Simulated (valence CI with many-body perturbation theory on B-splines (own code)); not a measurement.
# E1 transitions of Ts LXXXVI

Level of theory: configuration interaction combined with many-body perturbation theory (CI+MBPT): four valence electrons over a frozen Dirac-Fock core [Ar] 3d10, radial functions for each j: 11 s, 11 p, 9 d, 7 f, 5 g, 2 h, 1 i, with the one-electron correlation potential Σ1, the two-electron term Σ2, the three-electron term Σ3, Breit, model QED; selected CI, second order for the rest (own B-spline code, finite nucleus).

The last digits are not significant, and no measured levels were compared; by estimate large intervals hold to a few tenths of a per cent, small ones and those within an open d or f shell to about a per cent. The start configuration was taken from a lighter ion of the sequence.

Lines 101 to 150 of 288 in falling wavelength, among levels below 248.66 Ry, chosen from the strongest by gf and those to the six lowest levels. Wavelengths and rates use the calculated energies. Electric multipoles are in the length gauge, E1 and E2 with the static RPA response of the core. Weak lines are less certain than strong ones. Lines between different terms over intervals too small for the method are left out, as are lines whose strength nearly cancels.

Levels are named by their leading jj configuration (3d3/2^4 stands for four electrons in 3d with j = 3/2), which in mixed levels can hold well under half, so a name can repeat and another be missing. Letters in brackets count levels of one name in rising energy.

```
λ vac (nm)                           Upper                       Lower   A (s⁻¹)  log gf  Branch %
     2.253  (4s 4p1/2 4p3/2 4d5/2) J=2 [d]  (4s 4p1/2 4p3/2^2) J=2 [b]  5.05e+11   -0.72       1.0
     2.252  (4s 4p1/2 4p3/2 4d5/2) J=2 [d]  (4s 4p1/2 4p3/2^2) J=1 [a]  1.66e+12   -0.20       3.4
     2.239          (4s 4p1/2^2 4f5/2) J=3      (4s 4p1/2^2 4d3/2) J=2  1.96e+12    0.01      92.4
     2.233          (4s^2 4p3/2 4d5/2) J=3          (4s^2 4p3/2^2) J=2  5.39e+12    0.45      99.3
     2.233  (4s 4p1/2 4p3/2 4d5/2) J=4 [c]      (4s 4p1/2 4p3/2^2) J=3  3.08e+12    0.32      10.1
     2.224          (4s^2 4p1/2 4f5/2) J=3      (4s^2 4p1/2 4d3/2) J=2  2.02e+12    0.02      98.6
     2.224  (4s 4p1/2 4p3/2 4d5/2) J=3 [b]  (4s 4p1/2 4p3/2^2) J=2 [a]  6.72e+11   -0.46       5.9
     2.221          (4s 4p1/2^2 4f5/2) J=2      (4s 4p1/2^2 4d3/2) J=1  2.00e+12   -0.13      82.3
     2.220          (4s 4p1/2^2 4d5/2) J=2      (4s 4p1/2^2 4p3/2) J=2  3.65e+11   -0.87      12.2
     2.177  (4s 4p1/2 4p3/2 4d5/2) J=3 [c]  (4s 4p1/2 4p3/2^2) J=2 [a]  9.55e+11   -0.32       1.8
     2.171          (4s^2 4p1/2 4f5/2) J=2      (4s^2 4p1/2 4d3/2) J=2  2.72e+11   -1.02      13.4
     2.163  (4s 4p1/2 4p3/2 4d5/2) J=3 [d]      (4s 4p1/2 4p3/2^2) J=3  2.45e+11   -0.92       0.6
     1.939          (4s^2 4p1/2 4f5/2) J=2      (4s 4p1/2^2 4p3/2) J=1  8.34e+10   -1.63       4.1
     1.904          (4s^2 4p1/2 4f5/2) J=3      (4s 4p1/2^2 4p3/2) J=2  7.84e+08   -3.53       0.0
     1.703          (4s^2 4p1/2 4f7/2) J=3      (4s 4p1/2^2 4p3/2) J=2  5.12e+09   -2.81       0.5
     1.318              (4s^2 4p3/2^2) J=2      (4s^2 4p1/2 4d3/2) J=2  3.35e+09   -3.36       4.3
     1.228              (4s^2 4p3/2^2) J=2      (4s 4p1/2^2 4p3/2) J=1  2.42e+10   -2.56      30.9
     1.208              (4s^2 4p3/2^2) J=0      (4s 4p1/2^2 4p3/2) J=1  2.42e+10   -3.28      49.5
     1.198              (4s^2 4p3/2^2) J=2      (4s 4p1/2^2 4p3/2) J=2  1.12e+10   -2.92      14.2
     1.138          (4s 4p1/2^2 4f5/2) J=2      (4s^2 4p1/2 4p3/2) J=2  9.51e+09   -3.03       0.4
     1.134          (4s 4p1/2^2 4f5/2) J=3      (4s^2 4p1/2 4p3/2) J=2  7.82e+08   -3.98       0.0
     1.131          (4s 4p1/2^2 4f5/2) J=2      (4s^2 4p1/2 4p3/2) J=1  1.30e+09   -3.91       0.1
     1.059          (4s 4p1/2^2 4f7/2) J=3      (4s^2 4p1/2 4p3/2) J=2  1.37e+09   -3.79       0.1
    0.8848           (4p1/2^2 4p3/2^2) J=2      (4s^2 4p1/2 4d3/2) J=2  2.74e+09   -3.79       0.0
    0.8584      (4s 4p1/2 4p3/2^2) J=2 [a]      (4s^2 4p1/2 4p3/2) J=2  5.03e+10   -2.56       0.4
    0.8580  (4s 4p1/2 4p3/2 4d5/2) J=2 [a]      (4s^2 4p1/2 4d5/2) J=2  7.49e+12   -0.38      76.1
    0.8569  (4s 4p1/2 4p3/2 4d3/2) J=1 [a]      (4s^2 4p1/2 4d3/2) J=2  6.48e+11   -1.67      44.5
    0.8563  (4s 4p1/2 4p3/2 4d3/2) J=2 [a]      (4s^2 4p1/2 4d3/2) J=2  2.25e+12   -0.91      22.1
    0.8543      (4s 4p1/2 4p3/2^2) J=2 [a]      (4s^2 4p1/2 4p3/2) J=1  1.26e+13   -0.16      99.4
    0.8530  (4s 4p1/2 4p3/2 4d3/2) J=3 [a]      (4s^2 4p1/2 4d3/2) J=2  1.30e+12   -1.00      51.6
    0.8489  (4s 4p1/2 4p3/2 4d5/2) J=3 [b]      (4s^2 4p1/2 4d5/2) J=3  8.48e+12   -0.19      75.0
    0.8476          (4s 4p1/2 4p3/2^2) J=3      (4s^2 4p1/2 4p3/2) J=2  1.08e+13   -0.09      99.2
    0.8462  (4s 4p1/2 4p3/2 4d5/2) J=4 [b]      (4s^2 4p1/2 4d5/2) J=3  9.21e+12   -0.05      85.3
    0.8449  (4s 4p1/2 4p3/2 4d5/2) J=2 [b]      (4s^2 4p1/2 4d5/2) J=3  8.29e+12   -0.35      66.8
    0.8436           (4p1/2^2 4p3/2^2) J=2      (4s 4p1/2^2 4p3/2) J=1  2.56e+13    0.14      54.3
    0.8420  (4s 4p1/2 4p3/2 4d5/2) J=3 [c]      (4s^2 4p1/2 4d5/2) J=3  1.33e+12   -1.00       2.6
    0.8405       (4p1/2^2 4p3/2 4d3/2) J=2      (4s 4p1/2^2 4d3/2) J=2  9.01e+12   -0.32      44.1
    0.8404  (4s 4p1/2 4p3/2 4d5/2) J=3 [c]      (4s^2 4p1/2 4d5/2) J=2  4.88e+13    0.56      94.2
    0.8396  (4s 4p1/2 4p3/2 4d5/2) J=4 [c]      (4s^2 4p1/2 4d5/2) J=3  2.72e+13    0.41      89.6
    0.8386          (4s 4p1/2 4p3/2^2) J=0      (4s^2 4p1/2 4p3/2) J=1  2.50e+13   -0.58     100.0
    0.8370  (4s 4p1/2 4p3/2 4d5/2) J=1 [b]      (4s^2 4p1/2 4d5/2) J=2  2.08e+13   -0.18      86.4
    0.8366  (4s 4p1/2 4p3/2 4d3/2) J=1 [d]      (4s^2 4p1/2 4d3/2) J=1  3.20e+13    0.00      25.4
    0.8359  (4s 4p1/2 4p3/2 4d3/2) J=2 [b]      (4s^2 4p1/2 4d3/2) J=2  3.27e+13    0.23      76.6
    0.8359       (4p1/2^2 4p3/2 4d3/2) J=2      (4s 4p1/2^2 4d3/2) J=1  1.10e+13   -0.24      53.8
    0.8355  (4s 4p1/2 4p3/2 4d3/2) J=2 [d]      (4s^2 4p1/2 4d3/2) J=1  5.70e+13    0.47      46.2
    0.8344           (4p1/2^2 4p3/2^2) J=0      (4s 4p1/2^2 4p3/2) J=1  4.58e+13   -0.32      99.5
    0.8338       (4p1/2^2 4p3/2 4d3/2) J=1      (4s 4p1/2^2 4d3/2) J=2  6.51e+12   -0.69      22.1
    0.8338  (4s 4p1/2 4p3/2 4d3/2) J=0 [b]      (4s^2 4p1/2 4d3/2) J=1  4.08e+13   -0.37      35.7
    0.8335  (4s 4p1/2 4p3/2 4d3/2) J=3 [b]      (4s^2 4p1/2 4d3/2) J=2  3.39e+13    0.39      56.7
    0.8332          (4s 4p1/2^2 4p3/2) J=1          (4s^2 4p1/2^2) J=0  3.32e+13    0.02      99.5
```

The calculation behind this took 4.7 min on one thread of AMD EPYC 7R43 (Zen 3). The host was shared with other jobs.
